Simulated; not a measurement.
Species: C₂H₄Si₂ (charge 0, multiplicity 1), formula C2H4Si2.

How many basis functions does frozen-core CCSD(T)/cc-pVTZ // PBE0-D4/def2-TZVP use, how many core orbitals are frozen, and how many electrons are correlated?

184 basis functions and 12 frozen orbitals, which leaves 20 correlated electrons. Core time is of the order of tens of seconds.
